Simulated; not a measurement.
`[CH3][Ge]([CH3])([CH3])[F]` + H–F → `[CH3][Ge]([CH3])([F])[F]` + CH₄  (ligand exchange at a Ge–C bond)

Isolated molecules relaxed with PBE0-D4/def2-TZVP; ΔE leaves out vibrations. CBS: MP2 limit from def2 TZ/QZ plus the TZ coupled-cluster correction, frozen cores. This one scheme is used for every species. DFT in def2-TZVPP. For Ge outer-core shells are correlated without core-valence functions, which leaves a few kJ/mol of doubt a bond. Scalar relativity is left out up to krypton.

| level | ΔE (kJ/mol) |
| --- | --- |
| ωB97M-V | -98.5 |
| PBE-QIDH | -93.1 |
| PBE0 | -95.7 |
| HF/def2-SVP | -118.9 |
| CCSD/def2-TZVPP | -93.6 |
| MP2/def2-QZVPP | -88.7 |
| HF/CBS(def2) | -120.3 |
| CCSD/CBS(def2) | -91.7 |

Problem. What does CCSD(T)/CBS give? (Best estimate.)

Solution. Computed: -89.9 kJ/mol. The listed levels differ from it by -8.6, -3.2, -5.8, -29.0, -3.7, 1.2, -30.4, -1.8 kJ/mol.

Largest T1 diagnostic among the species: 0.011.

The D4 term adds +6.8 kJ/mol with B3LYP and +4.0 kJ/mol with PBE0; it sums over pairs of atoms, weighted by their polarisabilities, and B3LYP, whose exchange is more repulsive, gets the larger term. Leaving LDA and LC-ωPBE aside and taking each functional with its dispersion term where it has one, the values, not all of them listed here, spread over 20.0 kJ/mol, from B97M-V to HSE06-D4. LDA lies +7.9 kJ/mol from PBE without D4. From r2SCAN to r2SCAN0 (25 % exact exchange), in def2-TZVPP and without D4, ΔE moves by +4.3 kJ/mol.

B3LYP here is the variant with VWN-RPA as its local correlation; programs differ in this.

CCSD(T)/CBS has its own doubt, a few kJ/mol and more with outer-core shells, so smaller differences from it don't rank the levels.

Wall times of runs on species here (2 to 14 atoms): PBE0-D4/def2-TZVPP single point (4 runs), 0.15 to 3.8 s each; B97M-V/def2-TZVPP single point (4 runs), 0.45 to 11 s each; PBE0-D4/def2-TZVP relaxation (4 runs), 0.76 to 21 s each; CCSD(T)/def2-TZVPP single point (4 runs), 0.25 s to 15 min each. They ran on 2 to 4 threads of Arm Neoverse V2 or Intel Xeon Platinum 8488C (where recorded). Some hosts were shared with other jobs. The program was a development build.
